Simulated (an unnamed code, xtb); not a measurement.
One start, two levels: Si2Br6, start arrangement: two monomers face to face.

```xyz
8

Si    -0.4975    -1.0546    -1.1101
Si     0.4975     1.0546     1.1101
Br    -0.6194     0.6448    -2.6700
Br    -2.3362    -1.5597     0.1938
Br     1.4631    -2.2490    -0.8541
Br    -1.4631     2.2490     0.8541
Br     0.6194    -0.6448     2.6700
Br     2.3362     1.5597    -0.1938
```
Charge 0, spin multiplicity 1.

With GFN2-xTB as run in xtb 6.7.1 the first stationary point (very flat minimum (lowest mode 6 cm⁻¹; its symmetry is not resolved)) lies 71.4 kcal/mol below the start; the atoms rearrange to a network that is three-dimensional, 7 bonds (6 Br with 1 neighbour, 2 Si with 4 neighbours), SMILES Br[Si](Br)(Br)[Si](Br)(Br)Br; point group D3d.

Problem. What does PBE0/def2-SVP, restricted in the unnamed code give from the same start?

Solution. The same connectivity: the first stationary point (very flat minimum (lowest mode 14 cm⁻¹; its symmetry is not resolved)) lies 104.1 kcal/mol below the start; the atoms rearrange to a network that is three-dimensional, 7 bonds (6 Br with 1 neighbour, 2 Si with 4 neighbours), SMILES Br[Si](Br)(Br)[Si](Br)(Br)Br; point group D3d.
Bonds (Å): Si1–Si2 2.344, Si1–Br3 2.212, Si1–Br4 2.212, Si1–Br5 2.212, Si2–Br6 2.212, Si2–Br7 2.212, Si2–Br8 2.212; angles (°): Si2–Si1–Br3 108.9, Si2–Si1–Br4 108.9, Si2–Si1–Br5 108.9, Br3–Si1–Br4 110.0, Br3–Si1–Br5 110.0, Br4–Si1–Br5 110.0, Si1–Si2–Br6 108.9, Si1–Si2–Br7 108.9, Si1–Si2–Br8 108.9, Br6–Si2–Br7 110.0, Br6–Si2–Br8 110.0, Br7–Si2–Br8 110.0.  Bonds are judged by distance (1.2 times the sum of covalent radii, 1.32 for bridging hydrogen, 1.5 where pieces are held stiffly; atoms across a flat four-ring of two O, N, S or halogen bridges, and doubly bridged s-block atoms, are not joined).
